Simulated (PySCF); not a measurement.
CCl$_{2}$F, charge +1, singlet, at a GFN2-xTB geometry (a state made from the parent by changing its charge); PySCF with MP2/6-31G.

A correct input:

Here is a job for PySCF.
```python
from pyscf import gto, scf, mp

mol = gto.Mole()
mol.atom = '''
    F    -0.043466    1.567312   -0.012402
    C    -0.007588    0.273610   -0.002165
    Cl    1.473223   -0.422390    0.037757
    Cl   -1.447533   -0.503931   -0.030427
'''
mol.basis = '6-31g'
mol.charge = 1
mol.spin = 0
mol.verbose = 5
mol.build()

mf = scf.RHF(mol)
mf.kernel()

pt = mp.MP2(mf)
pt.kernel()
print('E(MP2) = %.10f' % pt.e_tot)
```

It converges to -1056.07133 Eh.

Edit:
```diff
 mol.basis = '6-31g'
-mol.charge = 1
 mol.spin = 0
```

### Question
What happens when this is run?

### Answer
The charge was left out. The program stops before any SCF cycle: `RuntimeError: Electron number 49 and spin 0 are not consistent`.

Edit:
```diff
 '''
-mol.basis = '6-31g'
+mol.basis = '6-331g'
 mol.charge = 1
```

### Question
What happens when this is run?

### Answer
The basis name is misspelt as 6-331g. The program stops before any SCF cycle: `pyscf.lib.exceptions.BasisNotFoundError: 6-331g`.

Edit:
```diff
 mol.charge = 1
-mol.spin = 0
+mol.spin = 1
 mol.build()
```

### Question
Predict the outcome of the edited job.

### Answer
spin was given the multiplicity 2S+1, but PySCF reads 2S. The program stops before any SCF cycle: `RuntimeError: Electron number 48 and spin 1 are not consistent`.

Edit:
```diff
 mol.atom = '''
-    F    -0.043466    1.567312   -0.012402
-    C    -0.007588    0.273610   -0.002165
-    Cl    1.473223   -0.422390    0.037757
-    Cl   -1.447533   -0.503931   -0.030427
+F    -0.04346639    1.56731242   -0.01240176
+C    -0.00758804    0.27360984   -0.00216501
+Cl    1.47322308   -0.42239037    0.03775658
+Cl   -1,44753333   -0.50393144   -0.03042682
 '''
```

### Question
What does the program do after this edit?

### Answer
A coordinate of atom 4 has a decimal comma. PySCF reads the comma as a separator, with no error, and puts that Cl at (-1, 44753333, -0.504) Å, far from the rest. For this geometry the SCF doesn't converge in 50 cycles: `SCF not converged.`. The script still goes on to MP2 and prints a meaningless energy.
